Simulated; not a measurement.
`BC(F)BC` + `B[SiH2]N` → `CBN` + `B[SiH2]C(B)F`  (redistribution)

Program: an electronic-structure code. Geometries: PBE0-D4/def2-TZVP. ΔE: electronic, gas phase. CCSD(T)/CBS adds triple-zeta CCSD(T) − MP2 to the extrapolated MP2 energy (def2 sets, frozen cores). DFT in def2-TZVPP. One conformer a species, not always the lowest. Close contacts that the SMILES don't draw, and that count in the energies: F···B 1.87 Å in `B[SiH2]C(B)F`.

`BC(F)BC`:

```xyz
12

B     0.870   -1.140    1.027
C     1.143   -0.085   -0.064
F     2.268   -0.333   -0.845
B    -0.142    0.247   -0.892
C    -1.447    0.779   -0.236
H     1.510   -2.146    1.074
H     0.000   -0.934    1.820
H     1.316    0.853    0.507
H    -0.088    0.068   -2.075
H    -2.230    0.019   -0.367
H    -1.382    1.014    0.828
H    -1.817    1.656   -0.777
```

`B[SiH2]N`:

Z-matrix (Å, degrees):
```
Si
N 1 1.724
B 1 2.002 2 111.8
H 1 1.490 2 107.5 3 -124.1
H 1 1.506 2 115.5 3 118.8
H 2 1.007 1 120.4 3 176.1
H 2 1.007 1 119.2 3 -40.9
H 3 1.197 1 120.1 2 -164.6
H 3 1.197 1 122.8 2 18.7
```

`CBN`:

```xyz
9

C    -0.736   -0.838    0.375
B    -0.049    0.558    0.174
N     1.056    0.723   -0.655
H    -1.791   -0.788    0.084
H    -0.737   -1.113    1.436
H    -0.269   -1.654   -0.184
H    -0.461    1.538    0.735
H     1.510    1.608   -0.797
H     1.477   -0.034   -1.168
```

`B[SiH2]C(B)F`:

Z-matrix (Å, degrees):
```
Si
C 1 1.969
B 1 2.016 2 79.8
H 1 1.490 2 109.8 3 117.7
H 1 1.485 2 110.0 3 -122.9
F 2 1.458 1 96.5 3 -8.3
B 2 1.497 1 96.9 3 -127.8
H 2 1.087 1 109.8 3 101.8
H 3 1.194 1 118.4 2 -91.6
H 3 1.193 1 120.0 2 104.8
H 7 1.196 2 115.7 1 -85.1
H 7 1.193 2 122.2 1 88.4
```

CCSD(T)/CBS gives -0.81 eV.

Q: Another level gave -0.76 eV. Which?
A. SCS-MP2/def2-TZVPP
B. PBE0-D4/def2-TZVPP
C. PBE-D4/def2-TZVPP
D. B2PLYP/def2-TZVPP

A: A. SCS-MP2/def2-TZVPP -0.76, PBE-D4 -1.05, PBE0-D4 -0.91, B2PLYP -0.81 eV.

Largest T1 diagnostic among the species: 0.014.

The D4 term adds −0.04 eV with B3LYP and −0.02 eV with PBE0; it sums over pairs of atoms, weighted by their polarisabilities, and B3LYP, whose exchange is more repulsive, gets the larger term. In def2-TZVPP, CCSD(T) changes the Hartree–Fock value by −0.59 eV (the triples alone add −0.11 eV) and MP2 changes it by −0.61 eV. From PBE to PBE0 (25 % exact exchange), in def2-TZVPP and without D4, ΔE moves by +0.14 eV.

B3LYP here is the variant with VWN-RPA as its local correlation; programs differ in this.

CCSD(T)/CBS has its own doubt, a few kJ/mol and more with outer-core shells, so smaller differences from it don't rank the levels.

Wall-clock times of runs on species here (9 to 12 atoms): PBE-D4/def2-TZVPP single point (4 runs), 1.9 to 3.3 s each on 2 to 4 threads; PBE0-D4/def2-TZVPP single point (4 runs), 1.8 to 2.9 s each on 2 to 4 threads; PBE0-D4/def2-TZVP relaxation (4 runs), 11 to 34 s each on 2 to 4 threads; PBE0-D4/def2-TZVP vibrational analysis (2 runs), 65 to 73 s each on 2 threads; CCSD(T)/def2-TZVPP single point (4 runs), 25 s to 2.9 min each on 2 to 4 threads. They ran on Arm Neoverse V1 or Arm Neoverse V2 (where recorded). Some hosts were shared with other jobs. The program was a development build.
